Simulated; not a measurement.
Ideal-gas functions of `C[O][Sn]([Cl])([Cl])[Cl]` at 500 K and 1 bar, from a frequency run at PBE0-D4/def2-TZVP.

Molar mass 256.1 g/mol, point group Cs (symmetry number 1), electronic degeneracy 1, moments of inertia 450.74, 505.996, 550.418 u Å². Harmonic wavenumbers (cm⁻¹, unscaled): 37, 84, 99, 108, 110, 123, 179, 250, 370, 395, 407, 590, 1089, 1176, 1189, 1473, 1491, 1496, 3018, 3085, 3120.

Use S(trans) = R[1.5 ln M + 2.5 ln T − 1.1517]; rotational temperatures θ = 24.2544 K / I; S(rot) = R[ln(√π/σ · √(T³/θAθBθC)) + 1.5]; for each mode x = 1.438777 ν̃/T, S = R[x/(eˣ − 1) − ln(1 − e⁻ˣ)] and H = RT x/(eˣ − 1); 1 cm⁻¹ = 0.0119627 kJ/mol; R = 8.31446 J/(mol·K).

Problem. By hand: the entropy, in J/(mol·K).

Solution. Translation 188.8. Rotation: θ = 0.0538, 0.0479, 0.0441 K, giving 132.5. Vibration, mode by mode: 26.94, 20.14, 18.78, 18.06, 17.91, 16.99, 13.92, 11.23, 8.18, 7.68, 7.46, 4.85, 1.56, 1.27, 1.24, 0.64, 0.61, 0.60, 0.01, 0.01, 0.01, in all 178.1. Electronic 0.0. Sum 499.4 J/(mol·K).

Problem. By hand: H − E and G − E in kJ/mol, counted from the electronic energy.

Solution. Zero-point energy ½ × 19889 × 0.0119627 = 119.0; thermal vibration 38.4; translation, rotation and pV give 4 RT = 16.6. H − E = 174.0 kJ/mol, and G − E = 174.0 − 500 × 499.4/1000 = -75.7 kJ/mol.

Vibration gives 36 % of the entropy, 118.8 J/(mol·K) of it from the modes under 150 cm⁻¹: soft modes count most, and the harmonic formula is weakest for them. The sum counts one conformer and one mirror image; others add a mixing term.

Wall times of runs on this molecule (9 atoms): PBE0-D4/def2-TZVP relaxation, 51 s; PBE0-D4/def2-TZVP vibrational analysis, 4.7 min. They ran on 4 threads of Arm Neoverse V1. The hosts were shared with other jobs. The program was a development build.
